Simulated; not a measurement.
Basis-set series for CBCl2NO, SMILES `O=C=NB(Cl)Cl`. The species carries charge 0 and has multiplicity 1. The structure was optimised at the PBE0-D4/def2-TZVP level. It is one conformer, not always the lowest.

```xyz
6

O    -1.583    1.282    1.736
C    -0.954    0.844    0.870
N    -0.335    0.454   -0.085
B     0.576   -0.474   -0.613
Cl    1.262   -1.737    0.385
Cl    1.033   -0.368   -2.292
```

| functional | basis | functions | energy (Eh) | HOMO (eV) | LUMO (eV) |
| --- | --- | --- | --- | --- | --- |
| PBE0-D4 | def2-SVP | 92 | -1112.52256 | -8.92 | -1.63 |
| PBE0-D4 | def2-QZVPP | 368 | -1113.08897 | -9.11 | -1.91 |
| ωB97M-V | def2-SVP | 92 | -1112.94469 | -11.11 | 0.55 |
| ωB97M-V | def2-QZVPP | 368 | -1113.51012 | -11.36 | 0.20 |

Question: Give the rows for def2-TZVPP. (Best estimate.)

Answer: the program gave:
| functional | basis | functions | energy (Eh) | HOMO (eV) | LUMO (eV) |
| --- | --- | --- | --- | --- | --- |
| PBE0-D4 | def2-TZVPP | 208 | -1113.05249 | -9.08 | -1.85 |
| ωB97M-V | def2-TZVPP | 208 | -1113.47603 | -11.32 | 0.28 |

Positive LUMOs are unbound and depend on the basis.

Wall-clock times of runs on this molecule (6 atoms): PBE0-D4/def2-SVP single point, 0.8 s; B97M-V/def2-TZVPP single point, 5.5 s; wB97M-V/def2-TZVPP single point, 7.5 s; PBE0-D4/def2-TZVP vibrational analysis, 69 s. They ran on 4 threads of Arm Neoverse V2. The hosts were shared with other jobs. The program was a development build.
